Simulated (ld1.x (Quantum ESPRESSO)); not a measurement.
## terbium (Tb): TM pseudisation with PBE, scalar-relativistic reference atom.

terbium, norm-conserving Troullier–Martins (Kleinman–Bylander form), made with ld1.x (Quantum ESPRESSO) 7.5 (PBE, scalar-relativistic). Core [Kr] 4d10 4f8, reference 5s2 5p6 5d1 6s2 6p0. Waves: 5s (bound): rc 2.10 bohr; 5p (bound): rc 1.95 bohr; 5d (bound): rc 2.10 bohr. Local part: the d channel. Core correction: Bessel-smoothed model core inside 1.05 bohr.

Occupied shells without a wave of their own: 6s. They enter only through the test configuration that unscreens the potential, and ld1.x also counts them in the model core charge.

All-electron outer shells of the reference configuration (PBE, scalar-relativistic, ld1.x):

```json
{"shell": "4d", "level (eV)": "-153.88", "outermost node (bohr)": "0.26", "outermost maximum (bohr)": "0.55"}
{"shell": "5s", "level (eV)": "-51.27", "outermost node (bohr)": "0.64", "outermost maximum (bohr)": "1.18"}
{"shell": "5p", "level (eV)": "-27.89", "outermost node (bohr)": "0.69", "outermost maximum (bohr)": "1.33"}
{"shell": "4f", "level (eV)": "-8.97", "outermost node (bohr)": "–", "outermost maximum (bohr)": "0.55"}
{"shell": "6s", "level (eV)": "-4.19", "outermost node (bohr)": "1.57", "outermost maximum (bohr)": "3.32"}
{"shell": "5d", "level (eV)": "-2.42", "outermost node (bohr)": "0.77", "outermost maximum (bohr)": "1.94"}
{"shell": "6p", "level (eV)": "-1.33", "outermost node (bohr)": "1.89", "outermost maximum (bohr)": "4.54"}
```

Task: Estimate the cutoffs (Ry, on a coarse ladder) from which the occupation-weighted sum of valence levels, in a spherical-Bessel basis at the reference potential, stays within 10 and 1 mRy of its value at 400 Ry.

Result: 35 Ry and 55 Ry.

Task: Does the potential have ghost states?

Result: No extra level below or beside the all-electron valence levels (s, p, d, f tested).

Task: Tests: 5s2 5p6 5d1 6s1 6p0; 5s2 5p6 5d1 6s0 6p0; 5s2 5p6 5d0 6s0 6p0; 5s2 5p6 5d1 6s1 6p1; 5s2 5p6 5d0 6s2 6p1; 5s2 5p6 5d2 6s1 6p0; 5s2 5p6 5d1 6s1.5 6p0. Which has the largest error in its energy relative to the reference configuration, and how large is it?

Result: 5s2 5p6 5d0 6s0 6p0, with +691 meV (all-electron minus pseudo) on +38.89 eV.

ld1.x takes every shell without a wave as core, so the model core holds the 6s electrons as well and exchange and correlation see them twice. This cancels in the reference configuration, but the file is broken for other ones, and its errors say nothing about a proper core correction.

The run behind this took 3.4 s (wall time) on one thread (processor not recorded).
